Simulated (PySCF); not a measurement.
Delta-SCF ions had no search for a lower state. 

Al13H, start 2 (charge 0, multiplicity 1)

The numbers are results of ωB97X-D3(BJ)/def2-SVP // B3LYP-D3(BJ)/def2-SVP (PySCF), not measurements.

| Quantity | Result |
|---|---|
| HOMO | -7.50 eV |
| dipole moment | 0.84 D |
| LUMO | -1.67 eV |
| HOMO–LUMO gap | 5.84 eV |
| vertical ionisation energy (Delta-SCF) | 7.18 eV |
| total energy | -85761.44 eV |
| cost | very roughly 70 core-minutes |

Bonds (Å): Al1–Al2 2.667, Al1–Al3 2.667, Al1–Al4 2.667, Al1–Al5 2.703, Al1–Al6 2.703, Al1–Al7 2.703, Al1–Al8 2.674, Al1–Al9 2.674, Al1–Al10 2.674, Al1–Al11 2.651, Al1–Al12 2.651, Al1–Al13 2.651, Al2–Al7 2.788, Al2–Al8 2.739, Al2–Al9 2.738, Al3–Al5 2.789, Al3–Al9 2.739, Al3–Al10 2.737, Al4–Al6 2.788, Al4–Al8 2.738, Al4–Al10 2.739, Al5–Al9 2.857, Al5–Al10 2.861, Al5–Al11 2.755, Al5–Al13 2.758, Al6–Al8 2.863, Al6–Al10 2.858, Al6–Al11 2.757, Al6–Al12 2.755, Al7–Al8 2.857, Al7–Al9 2.861, Al7–Al12 2.758, Al7–Al13 2.755, Al8–Al12 2.766, Al9–Al13 2.767, Al10–Al11 2.767. Angles (°): Al2–Al1–Al3 66.4, Al2–Al1–Al4 66.4, Al2–Al1–Al5 117.9, Al2–Al1–Al6 118.0, Al2–Al1–Al7 62.6, Al2–Al1–Al8 61.7, Al2–Al1–Al9 61.7, Al2–Al1–Al10 116.9, Al2–Al1–Al11 179.5, Al2–Al1–Al12 113.2, Al2–Al1–Al13 113.1, Al3–Al1–Al4 66.5, Al3–Al1–Al5 62.6, Al3–Al1–Al6 117.9, Al3–Al1–Al7 117.9, Al3–Al1–Al8 116.9, Al3–Al1–Al9 61.7, Al3–Al1–Al10 61.7, Al3–Al1–Al11 113.1, Al3–Al1–Al12 179.5, Al3–Al1–Al13 113.2, Al4–Al1–Al5 118.0, Al4–Al1–Al6 62.5, Al4–Al1–Al7 117.9, Al4–Al1–Al8 61.7, Al4–Al1–Al9 116.9, Al4–Al1–Al10 61.7, Al4–Al1–Al11 113.2, Al4–Al1–Al12 113.1, Al4–Al1–Al13 179.5, Al5–Al1–Al6 115.9, Al5–Al1–Al7 115.9, Al5–Al1–Al8 179.5, Al5–Al1–Al9 64.2, Al5–Al1–Al10 64.3, Al5–Al1–Al11 61.9, Al5–Al1–Al12 117.9, Al5–Al1–Al13 62.0, Al6–Al1–Al7 115.9, Al6–Al1–Al8 64.3, Al6–Al1–Al9 179.5, Al6–Al1–Al10 64.2, Al6–Al1–Al11 62.0, Al6–Al1–Al12 61.9, Al6–Al1–Al13 117.9, Al7–Al1–Al8 64.2, Al7–Al1–Al9 64.3, Al7–Al1–Al10 179.5, Al7–Al1–Al11 117.9, Al7–Al1–Al12 62.0, Al7–Al1–Al13 61.9, Al8–Al1–Al9 115.6, Al8–Al1–Al10 115.6, Al8–Al1–Al11 118.5, Al8–Al1–Al12 62.6, Al8–Al1–Al13 118.4, Al9–Al1–Al10 115.5, Al9–Al1–Al11 118.4, Al9–Al1–Al12 118.5, Al9–Al1–Al13 62.6, Al10–Al1–Al11 62.6, Al10–Al1–Al12 118.4, Al10–Al1–Al13 118.5, Al11–Al1–Al12 67.2, Al11–Al1–Al13 67.2, Al12–Al1–Al13 67.2, Al1–Al2–Al7 59.4, Al1–Al2–Al8 59.3, Al1–Al2–Al9 59.3, Al7–Al2–Al8 62.2, Al7–Al2–Al9 62.4, Al8–Al2–Al9 111.4, Al1–Al3–Al5 59.4, Al1–Al3–Al9 59.3, Al1–Al3–Al10 59.3, Al5–Al3–Al9 62.2, Al5–Al3–Al10 62.4, Al9–Al3–Al10 111.4, Al1–Al4–Al6 59.4, Al1–Al4–Al8 59.3, Al1–Al4–Al10 59.3, Al6–Al4–Al8 62.4, Al6–Al4–Al10 62.3, Al8–Al4–Al10 111.4, Al1–Al5–Al3 58.1, Al1–Al5–Al9 57.4, Al1–Al5–Al10 57.4, Al1–Al5–Al11 58.1, Al1–Al5–Al13 58.1, Al3–Al5–Al9 58.0, Al3–Al5–Al10 57.9, Al3–Al5–Al11 106.4, Al3–Al5–Al13 106.4, Al9–Al5–Al10 104.6, Al9–Al5–Al11 109.2, Al9–Al5–Al13 59.0, Al10–Al5–Al11 59.0, Al10–Al5–Al13 109.1, Al11–Al5–Al13 64.3, Al1–Al6–Al4 58.1, Al1–Al6–Al8 57.3, Al1–Al6–Al10 57.4, Al1–Al6–Al11 58.1, Al1–Al6–Al12 58.1, Al4–Al6–Al8 57.9, Al4–Al6–Al10 58.0, Al4–Al6–Al11 106.4, Al4–Al6–Al12 106.4, Al8–Al6–Al10 104.6, Al8–Al6–Al11 109.1, Al8–Al6–Al12 59.0, Al10–Al6–Al11 59.0, Al10–Al6–Al12 109.2, Al11–Al6–Al12 64.4, Al1–Al7–Al2 58.1, Al1–Al7–Al8 57.4, Al1–Al7–Al9 57.4, Al1–Al7–Al12 58.1, Al1–Al7–Al13 58.1, Al2–Al7–Al8 58.0, Al2–Al7–Al9 58.0, Al2–Al7–Al12 106.4, Al2–Al7–Al13 106.4, Al8–Al7–Al9 104.6, Al8–Al7–Al12 59.0, Al8–Al7–Al13 109.2, Al9–Al7–Al12 109.1, Al9–Al7–Al13 59.0, Al12–Al7–Al13 64.3, Al1–Al8–Al2 59.0, Al1–Al8–Al4 59.0, Al1–Al8–Al6 58.3, Al1–Al8–Al7 58.4, Al1–Al8–Al12 58.3, Al2–Al8–Al4 64.5, Al2–Al8–Al6 110.5, Al2–Al8–Al7 59.7, Al2–Al8–Al12 107.5, Al4–Al8–Al6 59.7, Al4–Al8–Al7 110.6, Al4–Al8–Al12 107.5, Al6–Al8–Al7 106.5, Al6–Al8–Al12 58.6, Al7–Al8–Al12 58.7, Al1–Al9–Al2 59.0, Al1–Al9–Al3 59.0, Al1–Al9–Al5 58.4, Al1–Al9–Al7 58.3, Al1–Al9–Al13 58.3, Al2–Al9–Al3 64.5, Al2–Al9–Al5 110.6, Al2–Al9–Al7 59.7, Al2–Al9–Al13 107.5, Al3–Al9–Al5 59.7, Al3–Al9–Al7 110.5, Al3–Al9–Al13 107.5, Al5–Al9–Al7 106.5, Al5–Al9–Al13 58.7, Al7–Al9–Al13 58.6, Al1–Al10–Al3 59.0, Al1–Al10–Al4 59.0, Al1–Al10–Al5 58.4, Al1–Al10–Al6 58.4, Al1–Al10–Al11 58.3, Al3–Al10–Al4 64.5, Al3–Al10–Al5 59.7, Al3–Al10–Al6 110.6, Al3–Al10–Al11 107.5, Al4–Al10–Al5 110.5, Al4–Al10–Al6 59.7, Al4–Al10–Al11 107.5, Al5–Al10–Al6 106.5, Al5–Al10–Al11 58.6, Al6–Al10–Al11 58.7, Al1–Al11–Al5 60.0, Al1–Al11–Al6 59.9, Al1–Al11–Al10 59.1, Al5–Al11–Al6 112.5, Al5–Al11–Al10 62.4, Al6–Al11–Al10 62.3, Al1–Al12–Al6 60.0, Al1–Al12–Al7 59.9, Al1–Al12–Al8 59.1, Al6–Al12–Al7 112.5, Al6–Al12–Al8 62.5, Al7–Al12–Al8 62.3, Al1–Al13–Al5 59.9, Al1–Al13–Al7 60.0, Al1–Al13–Al9 59.1, Al5–Al13–Al7 112.5, Al5–Al13–Al9 62.3, Al7–Al13–Al9 62.4.
Charge 0, spin multiplicity 1.
